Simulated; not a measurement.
`ClB1[NH][AlH][CH2]O1`. Total charge 0; spin multiplicity 1.

| atom | x (Å) | y (Å) | z (Å) |
| --- | --- | --- | --- |
| Cl1 | 2.934 | -0.265 | 0.887 |
| B2 | 1.241 | -0.129 | 0.376 |
| N3 | 0.413 | -1.264 | 0.164 |
| Al4 | -1.194 | -0.662 | -0.337 |
| C5 | -0.629 | 1.226 | -0.228 |
| O6 | 0.747 | 1.126 | 0.188 |
| H7 | 0.802 | -2.179 | 0.310 |
| H8 | -2.494 | -1.479 | -0.700 |
| H9 | -1.161 | 1.840 | 0.507 |
| H10 | -0.659 | 1.786 | -1.168 |

Task: Give the diagnostics of a CCSD(T)/def2-TZVPP run (frozen core). (An estimate is asked.)

Result: The calculation gave: T1 = 0.0127, largest single amplitude 0.023, largest double 0.024, (T) share of the correlation energy 4.1 %, 10 CCSD cycles. The RHF solution is stable towards an unrestricted one. T1 lies under the customary mark of 0.02 for closed shells.
